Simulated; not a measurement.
No100+, 2 electrons, occupied as [He].

All-electron calculation, non-relativistic Kohn-Sham, PBE, spin-polarised, spherical densities, point nucleus; relativity is left out, which matters for an element this heavy. Program: a radial shooting solver on a logarithmic mesh with Libxc functionals.

Energy parts (eV):
| part | energy |
|---|---|
| total | -281340.84 |
| kinetic | 281339.53 |
| electron-nucleus | -564443.38 |
| Hartree | 3456.68 |
| exchange-correlation | -1693.67 |

Orbitals (lengths in bohr, moments of r in powers of bohr; r(max) is where P^2 peaks):
orbital	occ.	eigenvalue (eV)	r(max)
1s	2	-139174.6	0.009827
2s	0	-34413.19	0.05174
2p	0	-34272.02	0.03970

The highest occupied level is 1s at -139175 eV. Virial ratio -V/T = 2.00000. For comparison, the ionisation energy in NIST's Atomic Spectra Database is 166050 eV (theoretical). In exact Kohn-Sham theory the highest level is minus the ionisation energy, but local and semilocal functionals leave it too shallow, through self-interaction and a potential that decays too fast; potentials with the right tail come closer.

The run behind this took 0.04 s on one thread (processor not recorded).
